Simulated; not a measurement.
## Molecular dynamics of AlH₃O₃

The input (input.yaml):

```yaml
crystal:
  periodic: [false, false, false]
  atoms:
    - { symbol: Al, position_ang: [-0.154815, -0.29644, 0.056504] }
    - { symbol: O, position_ang: [-0.523863, -0.074589, 1.700996] }
    - { symbol: H, position_ang: [-0.123852, 0.049349, 2.561525] }
    - { symbol: O, position_ang: [1.466128, -0.351956, -0.459371] }
    - { symbol: H, position_ang: [1.994491, -0.457741, -1.251074] }
    - { symbol: O, position_ang: [-1.410822, -0.464748, -1.080093] }
    - { symbol: H, position_ang: [-2.366566, -0.483876, -1.137787] }
basis:
  gaussian: { orbitals: "6-31G" }
hamiltonian:
  xc: r2scan
  dispersion: d4
md:
  timestep: 0.25
  n_steps: 150
  ensemble: nvt_langevin
  temperature: 300.0
  initial_velocities: maxwell_boltzmann
  seed: 498444
  friction: 0.05
```

Launched with:

```bash
$ dft run input.yaml --threads 1 --pin off --max-ram 2048MiB --backend cpu --events-out ev --progress --plain --runs-dir out
```

It starts from a relaxed structure.

Output, in part (one step line in 2, the closing report, with atoms numbered from 0):

```
md step     0: t =     0.00 fs  T =   257.1 K  F+E_penalty+E_count = -12784.33282463 eV  E_kin = 0.232668 eV  (21 SCF iters)
md step     2: t =     0.50 fs  T =   304.6 K  F+E_penalty+E_count = -12784.32974161 eV  E_kin = 0.275630 eV  (20 SCF iters)
md step     4: t =     1.00 fs  T =   259.7 K  F+E_penalty+E_count = -12784.32103977 eV  E_kin = 0.235001 eV  (21 SCF iters)
md step     6: t =     1.50 fs  T =   274.5 K  F+E_penalty+E_count = -12784.31489597 eV  E_kin = 0.248401 eV  (21 SCF iters)
md step     8: t =     2.00 fs  T =   256.9 K  F+E_penalty+E_count = -12784.31096111 eV  E_kin = 0.232469 eV  (20 SCF iters)
md step    10: t =     2.50 fs  T =   239.1 K  F+E_penalty+E_count = -12784.30522768 eV  E_kin = 0.216297 eV  (20 SCF iters)
md step    12: t =     3.00 fs  T =   200.1 K  F+E_penalty+E_count = -12784.30013992 eV  E_kin = 0.181081 eV  (21 SCF iters)
md step    14: t =     3.50 fs  T =   234.2 K  F+E_penalty+E_count = -12784.29677903 eV  E_kin = 0.211948 eV  (20 SCF iters)
md step    16: t =     4.00 fs  T =   239.0 K  F+E_penalty+E_count = -12784.29368699 eV  E_kin = 0.216269 eV  (21 SCF iters)
md step    18: t =     4.50 fs  T =   245.1 K  F+E_penalty+E_count = -12784.29188786 eV  E_kin = 0.221803 eV  (20 SCF iters)
md step    20: t =     5.00 fs  T =   237.1 K  F+E_penalty+E_count = -12784.28809785 eV  E_kin = 0.214559 eV  (24 SCF iters)
md step    22: t =     5.50 fs  T =   250.9 K  F+E_penalty+E_count = -12784.28163250 eV  E_kin = 0.226999 eV  (20 SCF iters)
md step    24: t =     6.00 fs  T =   307.4 K  F+E_penalty+E_count = -12784.27606133 eV  E_kin = 0.278179 eV  (21 SCF iters)
md step    26: t =     6.50 fs  T =   295.1 K  F+E_penalty+E_count = -12784.26940497 eV  E_kin = 0.267050 eV  (20 SCF iters)
md step    28: t =     7.00 fs  T =   322.2 K  F+E_penalty+E_count = -12784.26585557 eV  E_kin = 0.291488 eV  (20 SCF iters)
md step    30: t =     7.50 fs  T =   307.7 K  F+E_penalty+E_count = -12784.26158633 eV  E_kin = 0.278375 eV  (20 SCF iters)
md step    32: t =     8.00 fs  T =   284.6 K  F+E_penalty+E_count = -12784.25554512 eV  E_kin = 0.257549 eV  (20 SCF iters)
md step    34: t =     8.50 fs  T =   229.3 K  F+E_penalty+E_count = -12784.25024187 eV  E_kin = 0.207482 eV  (20 SCF iters)
md step    36: t =     9.00 fs  T =   236.4 K  F+E_penalty+E_count = -12784.24382743 eV  E_kin = 0.213913 eV  (20 SCF iters)
md step    38: t =     9.50 fs  T =   240.3 K  F+E_penalty+E_count = -12784.23675591 eV  E_kin = 0.217432 eV  (20 SCF iters)
md step    40: t =    10.00 fs  T =   254.9 K  F+E_penalty+E_count = -12784.23004725 eV  E_kin = 0.230610 eV  (19 SCF iters)
md step    42: t =    10.50 fs  T =   245.7 K  F+E_penalty+E_count = -12784.22173534 eV  E_kin = 0.222320 eV  (20 SCF iters)
md step    44: t =    11.00 fs  T =   246.4 K  F+E_penalty+E_count = -12784.21034079 eV  E_kin = 0.222958 eV  (23 SCF iters)
md step    46: t =    11.50 fs  T =   257.5 K  F+E_penalty+E_count = -12784.19965329 eV  E_kin = 0.232987 eV  (20 SCF iters)
md step    48: t =    12.00 fs  T =   188.5 K  F+E_penalty+E_count = -12784.19471429 eV  E_kin = 0.170516 eV  (20 SCF iters)
md step    50: t =    12.50 fs  T =   211.7 K  F+E_penalty+E_count = -12784.19280559 eV  E_kin = 0.191557 eV  (22 SCF iters)
md step    52: t =    13.00 fs  T =   222.8 K  F+E_penalty+E_count = -12784.19320191 eV  E_kin = 0.201627 eV  (21 SCF iters)
md step    54: t =    13.50 fs  T =   197.2 K  F+E_penalty+E_count = -12784.19206332 eV  E_kin = 0.178416 eV  (22 SCF iters)
md step    56: t =    14.00 fs  T =   187.0 K  F+E_penalty+E_count = -12784.18969287 eV  E_kin = 0.169237 eV  (22 SCF iters)
md step    58: t =    14.50 fs  T =   183.3 K  F+E_penalty+E_count = -12784.18381506 eV  E_kin = 0.165888 eV  (21 SCF iters)
md step    60: t =    15.00 fs  T =   193.3 K  F+E_penalty+E_count = -12784.17489738 eV  E_kin = 0.174879 eV  (20 SCF iters)
md step    62: t =    15.50 fs  T =   182.9 K  F+E_penalty+E_count = -12784.16905679 eV  E_kin = 0.165449 eV  (19 SCF iters)
md step    64: t =    16.00 fs  T =   187.6 K  F+E_penalty+E_count = -12784.16669148 eV  E_kin = 0.169763 eV  (19 SCF iters)
md step    66: t =    16.50 fs  T =   136.2 K  F+E_penalty+E_count = -12784.16907393 eV  E_kin = 0.123272 eV  (20 SCF iters)
md step    68: t =    17.00 fs  T =   164.9 K  F+E_penalty+E_count = -12784.17179452 eV  E_kin = 0.149232 eV  (20 SCF iters)
md step    70: t =    17.50 fs  T =   183.6 K  F+E_penalty+E_count = -12784.17180677 eV  E_kin = 0.166133 eV  (22 SCF iters)
md step    72: t =    18.00 fs  T =   165.3 K  F+E_penalty+E_count = -12784.16719805 eV  E_kin = 0.149527 eV  (21 SCF iters)
md step    74: t =    18.50 fs  T =   221.5 K  F+E_penalty+E_count = -12784.15854584 eV  E_kin = 0.200397 eV  (21 SCF iters)
md step    76: t =    19.00 fs  T =   260.9 K  F+E_penalty+E_count = -12784.14828931 eV  E_kin = 0.236034 eV  (22 SCF iters)
md step    78: t =    19.50 fs  T =   210.3 K  F+E_penalty+E_count = -12784.14153952 eV  E_kin = 0.190277 eV  (20 SCF iters)
md step    80: t =    20.00 fs  T =   187.1 K  F+E_penalty+E_count = -12784.13947186 eV  E_kin = 0.169299 eV  (20 SCF iters)
md step    82: t =    20.50 fs  T =   231.3 K  F+E_penalty+E_count = -12784.14379975 eV  E_kin = 0.209248 eV  (21 SCF iters)
md step    84: t =    21.00 fs  T =   246.5 K  F+E_penalty+E_count = -12784.15201923 eV  E_kin = 0.223075 eV  (20 SCF iters)
md step    86: t =    21.50 fs  T =   265.7 K  F+E_penalty+E_count = -12784.16001736 eV  E_kin = 0.240366 eV  (21 SCF iters)
md step    88: t =    22.00 fs  T =   246.0 K  F+E_penalty+E_count = -12784.16040290 eV  E_kin = 0.222631 eV  (20 SCF iters)
md step    90: t =    22.50 fs  T =   289.5 K  F+E_penalty+E_count = -12784.15366528 eV  E_kin = 0.261908 eV  (23 SCF iters)
md step    92: t =    23.00 fs  T =   248.7 K  F+E_penalty+E_count = -12784.14307632 eV  E_kin = 0.224997 eV  (21 SCF iters)
md step    94: t =    23.50 fs  T =   221.4 K  F+E_penalty+E_count = -12784.13579999 eV  E_kin = 0.200286 eV  (21 SCF iters)
md step    96: t =    24.00 fs  T =   187.7 K  F+E_penalty+E_count = -12784.13716694 eV  E_kin = 0.169834 eV  (20 SCF iters)
md step    98: t =    24.50 fs  T =   201.3 K  F+E_penalty+E_count = -12784.14155211 eV  E_kin = 0.182110 eV  (21 SCF iters)
md step   100: t =    25.00 fs  T =   241.0 K  F+E_penalty+E_count = -12784.14907657 eV  E_kin = 0.218051 eV  (21 SCF iters)
md step   102: t =    25.50 fs  T =   253.4 K  F+E_penalty+E_count = -12784.15258525 eV  E_kin = 0.229239 eV  (22 SCF iters)
md step   104: t =    26.00 fs  T =   273.2 K  F+E_penalty+E_count = -12784.14602378 eV  E_kin = 0.247206 eV  (22 SCF iters)
md step   106: t =    26.50 fs  T =   264.5 K  F+E_penalty+E_count = -12784.13011591 eV  E_kin = 0.239363 eV  (21 SCF iters)
md step   108: t =    27.00 fs  T =   234.1 K  F+E_penalty+E_count = -12784.11028539 eV  E_kin = 0.211801 eV  (21 SCF iters)
md step   110: t =    27.50 fs  T =   191.6 K  F+E_penalty+E_count = -12784.09118350 eV  E_kin = 0.173349 eV  (21 SCF iters)
md step   112: t =    28.00 fs  T =   203.8 K  F+E_penalty+E_count = -12784.08744882 eV  E_kin = 0.184439 eV  (23 SCF iters)
md step   114: t =    28.50 fs  T =   269.2 K  F+E_penalty+E_count = -12784.10441022 eV  E_kin = 0.243585 eV  (21 SCF iters)
md step   116: t =    29.00 fs  T =   310.4 K  F+E_penalty+E_count = -12784.12974111 eV  E_kin = 0.280826 eV  (22 SCF iters)
md step   118: t =    29.50 fs  T =   292.8 K  F+E_penalty+E_count = -12784.14538198 eV  E_kin = 0.264974 eV  (27 SCF iters)
md step   120: t =    30.00 fs  T =   286.7 K  F+E_penalty+E_count = -12784.14267778 eV  E_kin = 0.259457 eV  (27 SCF iters)
md step   122: t =    30.50 fs  T =   236.1 K  F+E_penalty+E_count = -12784.11972577 eV  E_kin = 0.213605 eV  (27 SCF iters)
md step   124: t =    31.00 fs  T =   233.7 K  F+E_penalty+E_count = -12784.08334200 eV  E_kin = 0.211443 eV  (22 SCF iters)
md step   126: t =    31.50 fs  T =   229.1 K  F+E_penalty+E_count = -12784.04994725 eV  E_kin = 0.207304 eV  (21 SCF iters)
md step   128: t =    32.00 fs  T =   213.0 K  F+E_penalty+E_count = -12784.03532211 eV  E_kin = 0.192757 eV  (21 SCF iters)
md step   130: t =    32.50 fs  T =   245.4 K  F+E_penalty+E_count = -12784.05195981 eV  E_kin = 0.222079 eV  (21 SCF iters)
md step   132: t =    33.00 fs  T =   251.3 K  F+E_penalty+E_count = -12784.08497651 eV  E_kin = 0.227417 eV  (23 SCF iters)
md step   134: t =    33.50 fs  T =   290.8 K  F+E_penalty+E_count = -12784.10937735 eV  E_kin = 0.263128 eV  (26 SCF iters)
md step   136: t =    34.00 fs  T =   269.3 K  F+E_penalty+E_count = -12784.11831071 eV  E_kin = 0.243665 eV  (27 SCF iters)
md step   138: t =    34.50 fs  T =   266.9 K  F+E_penalty+E_count = -12784.10354669 eV  E_kin = 0.241493 eV  (27 SCF iters)
md step   140: t =    35.00 fs  T =   262.8 K  F+E_penalty+E_count = -12784.07320523 eV  E_kin = 0.237806 eV  (21 SCF iters)
md step   142: t =    35.50 fs  T =   228.4 K  F+E_penalty+E_count = -12784.04033127 eV  E_kin = 0.206653 eV  (22 SCF iters)
md step   144: t =    36.00 fs  T =   255.5 K  F+E_penalty+E_count = -12784.02097919 eV  E_kin = 0.231171 eV  (21 SCF iters)
md step   146: t =    36.50 fs  T =   256.2 K  F+E_penalty+E_count = -12784.02381875 eV  E_kin = 0.231799 eV  (20 SCF iters)
md step   148: t =    37.00 fs  T =   265.1 K  F+E_penalty+E_count = -12784.04390279 eV  E_kin = 0.239857 eV  (21 SCF iters)
md step   150: t =    37.50 fs  T =   299.0 K  F+E_penalty+E_count = -12784.07128684 eV  E_kin = 0.270502 eV  (24 SCF iters)
Total energy: -12784.07130158 eV, -469.8059549784 hartree
Atom 0 at    -0.106184    -0.231869     0.021380 Å, force    -0.982949    -0.420436    -0.460709 eV/Å
Atom 1 at    -0.346658    -0.104014     1.685099 Å, force     0.434624     0.156791     1.516605 eV/Å
Atom 2 at     0.405933    -0.161565     2.306300 Å, force    -0.566228     0.101275     0.021528 eV/Å
Atom 3 at     1.506279    -0.519954    -0.385727 Å, force     1.649104     0.342745    -2.538587 eV/Å
Atom 4 at     1.911143    -0.437042    -1.303380 Å, force    -0.428844    -0.325511     1.708963 eV/Å
Atom 5 at    -1.428115    -0.409087    -1.026475 Å, force     0.209874     0.119373    -0.155501 eV/Å
Atom 6 at    -2.367620    -0.557032    -0.956636 Å, force    -0.315582     0.025763    -0.092300 eV/Å
Dipole moment:     0.052175     0.098876    -0.204050 e Å
```

The run went to its last step. The mean temperature of the second half is 18 % below the set value. A run of 0.037 ps of so small a system gives no equilibrium averages. Limits of this set-up: no polarisation functions.

The same pairs are bonded in the first frame and the last. Pairs count as bonded within 1.25 times the sum of covalent radii (0.12 Å more for H–H).

Last frame:

```xyz
7
Properties=species:S:1:pos:R:3
Al -0.106 -0.232 0.021
O -0.347 -0.104 1.685
H 0.406 -0.162 2.306
O 1.506 -0.520 -0.386
H 1.911 -0.437 -1.303
O -1.428 -0.409 -1.026
H -2.368 -0.557 -0.957
```

Run time: 6.5 min on 1 thread of Arm Neoverse V1 (shared host), peak memory 0.11 GiB.
